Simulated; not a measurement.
Results of a calculation; reference values are marked as such.
Q: The mean radii <r> (bohr) of the occupied orbitals of an atom or ion are listed with their occupations. Level of theory: non-relativistic Kohn-Sham, r2SCAN, spin-polarised, spherical densities, point nucleus; meta-GGA in the generalised Kohn-Sham scheme (a radial shooting solver on a logarithmic mesh with Libxc functionals).

| orbital | occ. | <r> |
|---|---|---|
| 1s down | 1 | 0.01511 |
| 1s up | 1 | 0.01511 |
| 2s up | 1 | 0.06305 |
| 2s down | 1 | 0.06305 |
| 2p up | 3 | 0.05313 |
| 2p down | 3 | 0.05313 |
| 3s up | 1 | 0.1559 |
| 3s down | 1 | 0.1559 |
| 3p up | 3 | 0.1476 |
| 3p down | 3 | 0.1476 |
| 3d up | 5 | 0.1275 |
| 3d down | 5 | 0.1275 |
| 4s up | 1 | 0.3272 |
| 4s down | 1 | 0.3272 |
| 4p up | 3 | 0.3254 |
| 4p down | 3 | 0.3254 |
| 4d up | 5 | 0.3189 |
| 4d down | 5 | 0.3189 |
| 4f up | 7 | 0.3004 |
| 4f down | 7 | 0.3004 |
| 5s up | 1 | 0.6617 |
| 5s down | 1 | 0.6607 |
| 5p up | 3 | 0.6843 |
| 5p down | 3 | 0.6832 |
| 5d up | 5 | 0.7434 |
| 5d down | 5 | 0.7425 |
| 6s up | 1 | 1.473 |
| 6s down | 1 | 1.483 |
| 6p up | 3 | 1.638 |
| 6p down | 3 | 1.645 |
| 5f up | 7 | 0.9649 |
| 5f down | 3 | 0.9711 |
| 6d up | 2 | 2.266 |

Name the element and its charge. Open shells, if any, are filled with parallel spins first.

A: Z = 100, fermium, charge +2: Fm2+ in [Rn] 5f10 6d2. The 1s radius gives Z: for a bare nucleus <r> = 1.5/Z, 0.015 bohr for Z = 100, and screening makes it slightly larger (0.01511 here). The occupations add up to 98, and the charge is Z minus that.

The calculation behind this needed 0.26 s on one thread (processor not recorded).
